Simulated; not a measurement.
The numbers below are computed, except where a source is named.
All-electron atom: Kr5+ in [Ar] 3d9.5 4s2 4p1.5 (fractional occupations, a model configuration). Level of theory: scalar-relativistic Kohn-Sham, exchange-only LDA, spin-polarised, spherical densities, finite nucleus; open shells are filled with parallel spins first; Fermi nuclear charge, rms radius 4.1884 fm (a radial shooting solver on a logarithmic mesh with Libxc functionals).

Unscreened Slater integrals over Kohn-Sham orbitals (cm^-1). They are taken over the spin-up orbitals.

\begin{tabular}{lr}
integral & value \\ \hline
F0(4p,4p) & 130010 \\
F2(4p,4p) & 69385 \\
F0(4p,4s) & 135960 \\
G1(4p,4s) & 92703 \\
F0(4p,3d) & 166710 \\
F2(4p,3d) & 39753 \\
G1(4p,3d) & 13703 \\
G3(4p,3d) & 12963 \\
F0(4p,3p) & 166910 \\
F2(4p,3p) & 39177 \\
G0(4p,3p) & 10315 \\
G2(4p,3p) & 12151 \\
F0(4s,4s) & 143050 \\
F0(4s,3d) & 180720 \\
G2(4s,3d) & 16607 \\
F0(4s,3p) & 180990 \\
G1(4s,3p) & 14281 \\
F0(3d,3d) & 369270 \\
F2(3d,3d) & 178360 \\
F4(3d,3d) & 112540 \\
F0(3d,3p) & 367000 \\
F2(3d,3p) & 176660 \\
G1(3d,3p) & 211710 \\
G3(3d,3p) & 132160 \\
F0(3p,3p) & 368760 \\
F2(3p,3p) & 185040 \\
\end{tabular}

Derived for the open shells (J is the average intra-shell exchange parameter used in DFT+U). 3d: Racah B = F2/49 - 5 F4/441 = 2364 cm^-1, C = 35 F4/441 = 8931 cm^-1, C/B = 3.78, F4/F2 = 0.631, J = (F2 + F4)/14 = 20780 cm^-1. 4p: J = F2/5 = 13880 cm^-1.

Timing: the run behind this took 0.21 s on one thread (processor not recorded).
